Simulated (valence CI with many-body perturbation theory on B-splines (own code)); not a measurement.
**Pa84+: electric-dipole lines**

Method: configuration interaction combined with many-body perturbation theory (CI+MBPT): five valence electrons over a frozen Dirac-Fock core [He], radial functions for each j: 11 s, 11 p, 10 d, 8 f, 5 g, 2 h, with the one-electron correlation potential Σ1 (screened to all orders), the two-electron term Σ2, the three-electron term Σ3, Breit, model QED; selected single and double excitations, second order for the rest, scaled by the run's own slope (own B-spline code, finite nucleus).

No measured spectrum was set against this ion. As an estimate, large intervals hold to a few tenths of a per cent, small ones and those within an open d or f shell to about a per cent. Among the levels kept, up to 7300 cm⁻¹ of a level comes from second order outside the variational space, and about a tenth of that is noise between levels of different J, which matters for small intervals.

Lines 151 to 200 of 600 in falling wavelength, among levels below 185600 × 10³ cm⁻¹, chosen from the strongest by gf and those to the six lowest levels. Wavelengths and rates use the calculated energies. Electric multipoles are in the length gauge with retardation, E1 and E2 with the static RPA response of the core. Weak lines are less certain than strong ones. Lines between different terms over intervals too small for the method are left out, as are lines whose strength nearly cancels. The highest levels of a list are the least certain.

Levels are named by their leading jj configuration (3d3/2^4 stands for four electrons in 3d with j = 3/2), which in mixed levels can hold well under half, so a name can repeat and another be missing. Letters in brackets count levels of one name in rising energy.

```
λ vac (nm)                               Upper                               Lower   A (s⁻¹)  S (a.u.)
    0.9792          (2s^2 2p3/2^2 3d5/2) J=9/2         (2s 2p1/2 2p3/2^2 3s) J=7/2  5.45e+12  2.53e-02
    0.9782          (2s^2 2p1/2^2 3p3/2) J=3/2             (2s^2 2p1/2^2 3s) J=1/2  1.31e+13  2.41e-02
    0.9781  (2s 2p1/2 2p3/2^2 3p3/2) J=3/2 [e]     (2s 2p1/2 2p3/2^2 3s) J=3/2 [b]  4.62e+12  8.54e-03
    0.9762  (2s^2 2p1/2 2p3/2 3p3/2) J=3/2 [b]     (2s^2 2p1/2 2p3/2 3s) J=3/2 [b]  3.70e+12  6.79e-03
    0.9748  (2s 2p1/2 2p3/2^2 3p3/2) J=5/2 [b]     (2s 2p1/2 2p3/2^2 3s) J=5/2 [b]  6.65e+12  1.82e-02
    0.9742  (2s 2p1/2 2p3/2^2 3p3/2) J=5/2 [e]     (2s 2p1/2 2p3/2^2 3s) J=3/2 [b]  8.40e+12  2.30e-02
    0.9698  (2s^2 2p1/2 2p3/2 3p3/2) J=5/2 [b]     (2s^2 2p1/2 2p3/2 3s) J=3/2 [b]  6.58e+12  1.78e-02
    0.9694  (2s 2p1/2^2 2p3/2 3p3/2) J=3/2 [b]         (2s 2p1/2^2 2p3/2 3s) J=1/2  7.36e+12  1.32e-02
    0.9654  (2s 2p1/2^2 2p3/2 3p3/2) J=1/2 [b]         (2s 2p1/2^2 2p3/2 3s) J=1/2  1.05e+13  9.35e-03
    0.9651  (2s^2 2p1/2 2p3/2 3p3/2) J=3/2 [b]         (2s^2 2p1/2 2p3/2 3s) J=1/2  4.22e+12  7.49e-03
    0.9623  (2s^2 2p1/2 2p3/2 3p3/2) J=5/2 [b]         (2s^2 2p1/2 2p3/2 3s) J=5/2  6.85e+12  1.81e-02
    0.9609  (2s 2p1/2 2p3/2^2 3p3/2) J=3/2 [b]     (2s 2p1/2 2p3/2^2 3s) J=3/2 [a]  3.39e+12  5.94e-03
    0.9578  (2s 2p1/2 2p3/2^2 3p3/2) J=3/2 [f]     (2s 2p1/2 2p3/2^2 3s) J=5/2 [c]  2.05e+12  3.56e-03
    0.9574  (2s 2p1/2^2 2p3/2 3p3/2) J=5/2 [a]         (2s 2p1/2^2 2p3/2 3s) J=5/2  6.98e+12  1.81e-02
    0.9551  (2s^2 2p1/2 2p3/2 3p3/2) J=3/2 [b]     (2s^2 2p1/2 2p3/2 3s) J=3/2 [a]  4.69e+12  8.07e-03
    0.9538  (2s 2p1/2 2p3/2^2 3p3/2) J=1/2 [d]     (2s 2p1/2 2p3/2^2 3s) J=3/2 [d]  4.22e+12  3.61e-03
    0.9505      (2s^2 2p3/2^2 3p3/2) J=3/2 [a]             (2s^2 2p3/2^2 3s) J=3/2  1.01e+13  1.72e-02
    0.9498  (2s 2p1/2 2p3/2^2 3p3/2) J=3/2 [f]     (2s 2p1/2 2p3/2^2 3s) J=3/2 [c]  8.90e+12  1.51e-02
    0.9465  (2s 2p1/2 2p3/2^2 3p3/2) J=1/2 [d]     (2s 2p1/2 2p3/2^2 3s) J=1/2 [b]  6.59e+12  5.51e-03
    0.9455  (2s 2p1/2 2p3/2^2 3p3/2) J=5/2 [b]         (2s 2p1/2 2p3/2^2 3s) J=7/2  2.61e+12  6.53e-03
    0.9454  (2s^2 2p1/2 2p3/2 3p3/2) J=1/2 [b]     (2s^2 2p1/2 2p3/2 3s) J=3/2 [b]  1.13e+13  9.40e-03
    0.9398      (2s^2 2p3/2^2 3p3/2) J=3/2 [a]             (2s^2 2p3/2^2 3s) J=5/2  2.62e+12  4.30e-03
    0.9228             (2s^2 2p1/2^2 6s) J=1/2          (2s^2 2p1/2^2 5p1/2) J=1/2  6.44e+12  5.00e-03
    0.6029          (2s^2 2p1/2^2 5p1/2) J=1/2          (2s^2 2p1/2^2 4d3/2) J=3/2  2.89e+13  6.25e-03
    0.5987             (2s^2 2p1/2^2 5s) J=1/2          (2s^2 2p1/2^2 4p3/2) J=3/2  5.68e+13  1.20e-02
    0.5707          (2s^2 2p1/2^2 5p3/2) J=3/2          (2s^2 2p1/2^2 4d5/2) J=5/2  1.43e+13  5.25e-03
    0.5586          (2s^2 2p1/2^2 5g7/2) J=7/2          (2s^2 2p1/2^2 4f7/2) J=7/2  7.77e+12  5.35e-03
    0.5547          (2s^2 2p1/2^2 5g9/2) J=9/2          (2s^2 2p1/2^2 4f7/2) J=7/2  2.21e+14  1.86e-01
    0.5474          (2s^2 2p1/2^2 5f5/2) J=5/2          (2s^2 2p1/2^2 4d5/2) J=5/2  9.11e+12  4.43e-03
    0.5459          (2s^2 2p1/2^2 5g7/2) J=7/2          (2s^2 2p1/2^2 4f5/2) J=5/2  2.18e+14  1.40e-01
    0.5411          (2s^2 2p1/2^2 5f7/2) J=7/2          (2s^2 2p1/2^2 4d5/2) J=5/2  1.34e+14  8.40e-02
    0.5266          (2s^2 2p1/2^2 5d3/2) J=3/2          (2s^2 2p1/2^2 4p3/2) J=3/2  1.37e+13  3.96e-03
    0.5206          (2s^2 2p1/2^2 5f5/2) J=5/2          (2s^2 2p1/2^2 4d3/2) J=3/2  1.27e+14  5.29e-02
    0.5134          (2s^2 2p1/2^2 5d5/2) J=5/2          (2s^2 2p1/2^2 4p3/2) J=3/2  7.26e+13  2.91e-02
    0.4895             (2s^2 2p1/2^2 5s) J=1/2          (2s^2 2p1/2^2 4p1/2) J=1/2  1.60e+13  1.86e-03
    0.4728          (2s^2 2p1/2^2 5p1/2) J=1/2             (2s^2 2p1/2^2 4s) J=1/2  4.77e+13  4.98e-03
    0.4402          (2s^2 2p1/2^2 5d3/2) J=3/2          (2s^2 2p1/2^2 4p1/2) J=1/2  4.45e+13  7.50e-03
    0.4343          (2s^2 2p1/2^2 5p3/2) J=3/2             (2s^2 2p1/2^2 4s) J=1/2  1.83e+13  2.96e-03
    0.3600             (2s^2 2p1/2^2 6s) J=1/2          (2s^2 2p1/2^2 4p3/2) J=3/2  2.89e+13  1.33e-03
    0.2998  (2s 2p1/2 2p3/2^2 3p3/2) J=5/2 [a]  (2s^2 2p1/2 2p3/2 3p3/2) J=3/2 [b]  1.35e+13  1.08e-03
    0.2970  (2s 2p1/2 2p3/2^2 3p3/2) J=7/2 [a]  (2s^2 2p1/2 2p3/2 3p3/2) J=5/2 [a]  2.29e+13  2.37e-03
    0.2970  (2s 2p1/2 2p3/2^2 3d5/2) J=9/2 [a]  (2s^2 2p1/2 2p3/2 3d5/2) J=7/2 [a]  1.88e+13  2.43e-03
    0.2969     (2s 2p1/2 2p3/2^2 3s) J=5/2 [a]     (2s^2 2p1/2 2p3/2 3s) J=3/2 [a]  2.56e+13  1.99e-03
    0.2969  (2s 2p1/2 2p3/2^2 3d5/2) J=9/2 [b]  (2s^2 2p1/2 2p3/2 3d5/2) J=7/2 [b]  8.83e+12  1.14e-03
    0.2967  (2s 2p1/2 2p3/2^2 3p3/2) J=7/2 [b]  (2s^2 2p1/2 2p3/2 3p3/2) J=5/2 [b]  1.29e+13  1.33e-03
    0.2965  (2s 2p1/2 2p3/2^2 3p1/2) J=3/2 [a]      (2s^2 2p1/2 2p3/2 3p1/2) J=1/2  2.17e+13  1.12e-03
    0.2962  (2s 2p1/2 2p3/2^2 3d3/2) J=5/2 [a]  (2s^2 2p1/2 2p3/2 3d3/2) J=3/2 [a]  1.65e+13  1.27e-03
    0.2960  (2s 2p1/2 2p3/2^2 3p1/2) J=5/2 [a]  (2s^2 2p1/2 2p3/2 3p1/2) J=3/2 [a]  2.45e+13  1.88e-03
    0.2957  (2s 2p1/2 2p3/2^2 3d3/2) J=7/2 [a]  (2s^2 2p1/2 2p3/2 3d3/2) J=5/2 [a]  1.81e+13  1.85e-03
    0.2956      (2s 2p1/2 2p3/2^2 3p3/2) J=9/2      (2s^2 2p1/2 2p3/2 3p3/2) J=7/2  1.32e+13  1.68e-03
```

Time and hardware: the run behind this took 2.3 min of wall time on one thread of Arm Neoverse V1. The host was shared with other jobs, which can slow a run.
